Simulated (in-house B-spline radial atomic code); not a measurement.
# How G0W0 and RPA depend on the start: Bh7+

Configuration [Rn] 5f14. Computed with a B-spline radial code for spherical atoms: all electrons, scalar-relativistic (spin-free one-electron X2C), finite nucleus, each spin shell either full or empty, empty states to l = 9 with an (l + 1/2)⁻⁴ tail; G0W0 by contour deformation at full frequency.

Without the two-electron picture change, the correlation of inner shells comes somewhat too large for so heavy an element.

```json
{"start": "Hartree-Fock", "mean-field 5f (eV)": "-134.88", "G0W0 (eV)": "?", "QP weight": "?", "RPA correlation (Eh)": "?"}
{"start": "LDA VWN5", "mean-field 5f (eV)": "-122.49", "G0W0 (eV)": "-134.24", "QP weight": "0.953", "RPA correlation (Eh)": "-9.9342"}
{"start": "PBE", "mean-field 5f (eV)": "-122.23", "G0W0 (eV)": "-134.08", "QP weight": "0.953", "RPA correlation (Eh)": "-9.9287"}
{"start": "PBE0", "mean-field 5f (eV)": "-125.79", "G0W0 (eV)": "-134.09", "QP weight": "0.959", "RPA correlation (Eh)": "-9.7887"}
{"start": "r2SCAN", "mean-field 5f (eV)": "-122.93", "G0W0 (eV)": "-134.04", "QP weight": "0.956", "RPA correlation (Eh)": "-9.8351"}
{"start": "HSE06", "mean-field 5f (eV)": "-125.33", "G0W0 (eV)": "-134.10", "QP weight": "0.958", "RPA correlation (Eh)": "-9.7966"}
{"start": "B3LYP (VWN-RPA)", "mean-field 5f (eV)": "-124.97", "G0W0 (eV)": "-134.26", "QP weight": "0.957", "RPA correlation (Eh)": "-9.8177"}
{"start": "SCAN", "mean-field 5f (eV)": "-122.57", "G0W0 (eV)": "-134.37", "QP weight": "0.954", "RPA correlation (Eh)": "-9.8684"}
{"start": "TPSS", "mean-field 5f (eV)": "-122.20", "G0W0 (eV)": "-134.14", "QP weight": "0.954", "RPA correlation (Eh)": "-9.9108"}
{"start": "BHandHLYP", "mean-field 5f (eV)": "-129.02", "G0W0 (eV)": "-134.28", "QP weight": "0.963", "RPA correlation (Eh)": "-9.6566"}
{"start": "CAM-B3LYP", "mean-field 5f (eV)": "-126.93", "G0W0 (eV)": "-134.39", "QP weight": "0.960", "RPA correlation (Eh)": "-9.7742"}
{"start": "LC-wPBE", "mean-field 5f (eV)": "-127.73", "G0W0 (eV)": "-134.36", "QP weight": "0.962", "RPA correlation (Eh)": "-9.7981"}
{"start": "wB97X", "mean-field 5f (eV)": "-127.89", "G0W0 (eV)": "-134.11", "QP weight": "0.963", "RPA correlation (Eh)": "-9.7587"}
{"start": "PBEsol", "mean-field 5f (eV)": "-122.25", "G0W0 (eV)": "-134.13", "QP weight": "0.953", "RPA correlation (Eh)": "-9.9311"}
{"start": "BLYP", "mean-field 5f (eV)": "-121.90", "G0W0 (eV)": "?", "QP weight": "?", "RPA correlation (Eh)": "?"}
{"start": "r2SCAN0", "mean-field 5f (eV)": "-126.30", "G0W0 (eV)": "-134.07", "QP weight": "0.961", "RPA correlation (Eh)": "-9.7239"}
{"start": "LDA exchange-only", "mean-field 5f (eV)": "-120.39", "G0W0 (eV)": "-134.57", "QP weight": "0.951", "RPA correlation (Eh)": "-9.9345"}
```

**Question.** What G0W0 level, weight and RPA correlation energy follow from the Hartree-Fock start?

**Answer.** G0W0 level -134.30 eV, weight 0.969, RPA correlation -9.4083 hartree.

**Question.** What G0W0 level, weight and RPA correlation energy follow from the BLYP start?

**Answer.** G0W0 level -134.27 eV, weight 0.952, RPA correlation -9.9302 hartree.

**Question.** How much of the dependence on the start does G0W0 remove?

**Answer.** The mean-field levels span 14.5 eV and the G0W0 levels 0.526 eV. Against 134 ± 2.1 eV (NIST, tabulated theory) the G0W0 removal energies are off by +0.04 to +0.57 eV, with spin-orbit coupling, Breit and QED terms left out.

Run times: 10 timed runs behind this needed 7 to 9.4 s of wall time each (median 8.6 s), on one thread (processor not recorded).
